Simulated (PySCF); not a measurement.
Work out the structure from these simulated measurements.

Formula: C3H7ClO3Si.

* 13C NMR: chemical shifts (computed TMS as zero) by class: 188.5 (1 C), 67.0 (1 C), 55.4 (1 C) ppm [GIAO PBE0/pcSseg-1]
* Rotational structure: rotational constants A, B, C: 1.920, 1.081, 0.891 GHz [GFN2-xTB]
* UV, strongest line: among the 8 lowest singlet transitions: S5 at 6.90 eV (180 nm, f = 0.043) [TDDFT B3LYP/def2-SVPD]
* 1H NMR: chemical shifts (computed TMS as zero) by class: 6.77 (1 H), 5.24 (2 H), 4.70 (2 H), 3.81 (2 H) ppm [GIAO PBE0/pcSseg-1]
* UV, first state: lowest singlet excitation: 4.96 eV (250 nm, f = 0.004) [TDDFT B3LYP/def2-SVPD]
* Triplet: lowest triplet excitation (Tamm–Dancoff): 4.33 eV [TDA B3LYP/def2-SVPD]
* NMR, other nuclei: isotropic shieldings of nuclei other than C and H, by class: -178 (1 O), 100 (1 O), 317 (1 O), 397 (1 Si), 862 (1 Cl) ppm [GIAO PBE0/pcSseg-1]
* Dipole: 1.07 D [B3LYP/def2-SVPD]

The electronic properties come from PySCF, for the isolated species, density fitting. Levels stand in brackets. Geometry: GFN2-xTB, one conformer, isolated molecule. NMR values are class means; diastereotopic atoms form classes of their own.

Task: What is the compound? Reason from the data.

Result: Numbering: `[O:1]=[C:2]([OH:3])[SiH2:4][O:5][CH2:6][CH2:7][Cl:8]`. Its formula, C3H7ClO3Si, gives 1 degree of unsaturation: 0 rings and 1 π bond in the structure found. 3 carbons fall into 3 classes; from least to most shielded: carbonyl carbon [C2] (188.5 ppm), sp3 carbon bound to oxygen [C6] (67.0 ppm), sp3 C–Cl carbon [C7] (55.4 ppm). Hydrogen classes from least to most shielded: 1 H on an acid hydroxyl oxygen, O3 (6.77 ppm), 2 H on an oxygen-bound silicon, Si4 (5.24 ppm, a mean of values up to 0.5 ppm apart in this geometry), 2 H on an sp3 carbon bound to oxygen, C6 (4.70 ppm, a mean of values up to 1.1 ppm apart in this geometry), 2 H on an sp3 C–Cl carbon, C7 (3.81 ppm). The other shieldings belong to: -178 ppm, acid carbonyl oxygen [O1]; 100 ppm, acid hydroxyl oxygen [O3]; 317 ppm, silyl ether oxygen [O5]; 397 ppm, oxygen-bound silicon [Si4]; 862 ppm, alkyl chlorine [Cl8]. S1 is mainly HOMO→LUMO (weight 0.96); the largest Löwdin shares of the orbital it empties are 0.49 on the acid carbonyl oxygen, 0.13 on the carbonyl carbon, 0.11 on the oxygen-bound silicon and 0.09 on the acid hydroxyl oxygen, of the orbital it fills 0.37 on the carbonyl carbon, 0.26 on the acid carbonyl oxygen, 0.13 on the acid hydroxyl oxygen and 0.13 on the oxygen-bound silicon. The optimised geometry has point group C1 and is an asymmetric top. Structure: `O=C(O)[SiH2]OCCCl`. Computed isomers that give other values at the same levels: `COCC(=O)O[SiH2]Cl` (13C chemical shifts (computed TMS as zero) by class: 176.9 (1 C), 73.0 (1 C), 59.8 (1 C) ppm); `Cl[Si@H]1OCCOCO1` (13C chemical shifts (computed TMS as zero) by class: 95.3 (1 C), 76.9 (1 C), 69.0 (1 C) ppm); `C[Si]1(Cl)OCOCO1` (13C chemical shifts (computed TMS as zero) by class: 95.3 (2 C), 5.8 (1 C) ppm). The assignments are read from this structure; whether some other isomer fits the data as well wasn't checked.

Wall time of the runs with 15 atoms in the input: PBE0/pcSseg-1 NMR shielding (4 runs), 53 to 67 s each; TDDFT B3LYP/def2-SVPD, 95 s. They ran on one thread of Arm Neoverse N1. This isn't a like-for-like benchmark. The hosts were shared, so the times are rough.
